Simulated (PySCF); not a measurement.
Vertical excitation energies

Species: Ag(CO)(OMe), C2H3AgO2 (singlet state).
Bonds: Ag1–C2, Ag1–O4, C2–O3, O4–C5. Hydrogens: H6, H7, H8 on C5.

Computed, not measured: TDDFT CAM-B3LYP/def2-SVPD, vertical, gas phase, core orbitals frozen in the response, def2 core potentials past Kr (PySCF). Isolated species at its PBE0-D3(BJ)/def2-SVP geometry, gas phase. Spin–orbit coupling is left out.

| state | λ (nm) | E (eV) | f | symmetry | main configurations (H = HOMO, L = LUMO) |
| --- | --- | --- | --- | --- | --- |
| S1 | 347.2 | 3.57 | 0.0001 | – | H→L (96%) |
| S2 | 331.6 | 3.74 | 0.014 | A′ | H-1→L (59%), H→L+1 (37%) |
| S3 | 327.4 | 3.79 | 0.0095 | A″ | H-1→L+1 (95%) |
| S4 | 300.4 | 4.13 | 0.118 | A′ | H→L+1 (57%), H-1→L (34%) |
| S5 | 240.8 | 5.15 | 0.0077 | A″ | H→L+2 (82%), H→L+5 (10%) |
| S6 | 224.2 | 5.53 | 0.023 | A′ | H-1→L+2 (69%), H-2→L (16%) |
| S7 | 223.4 | 5.55 | 0.023 | A″ | H-2→L+1 (91%) |
| S8 | 219.5 | 5.65 | 0.106 | A′ | H-2→L (70%), H-1→L+2 (13%) |
| S9 | 197.7 | 6.27 | 0.0076 | A″ | H→L+3 (84%) |
| S10 | 193.1 | 6.42 | 0.010 | A′ | H→L+4 (83%) |

Triplets (Tamm–Dancoff): T1 3.43 eV, H→L+1 (93%); T2 3.51 eV, H→L (89%); T3 3.59 eV, H-1→L (89%); T4 3.64 eV, H-1→L+1 (85%).

The lowest singlet lies at 3.57 eV (347 nm, ultraviolet) and is dark (f under 0.0005); its leading configuration is HOMO→LUMO (96%). The strongest level in the table is S4 at 4.13 eV (300 nm, f = 0.118). For S1 the Löwdin share of silver is 6% in HOMO and 26% in LUMO; for S4 the Löwdin share of silver is 6% in HOMO and 25% in LUMO+1. Of the 10 states listed, 6 reach f = 0.01 and 1 stays under 0.0005. Orbital energies (eV): HOMO-3 -11.80, HOMO-2 -10.53, HOMO-1 -7.88, HOMO -7.66, LUMO -1.37, LUMO+1 -1.32, LUMO+2 0.80. No computed singlet lies in the visible range (380 to 750 nm); the lowest, at 347 nm, stands 0.31 eV above its violet end (3.26 eV). The vertical ionisation energy (ΔSCF) is 8.36 eV, 1.94 eV above S10. Symmetry labels in Cs follow from the direction of the transition dipole and are given only for states with f of 0.002 or more. Singlets were solved by full linear response, triplets in the Tamm–Dancoff approximation.

Time and hardware: the TDDFT CAM-B3LYP/def2-SVPD run behind this (8 atoms in its input) took 39 s (wall time) on one thread (processor not recorded).
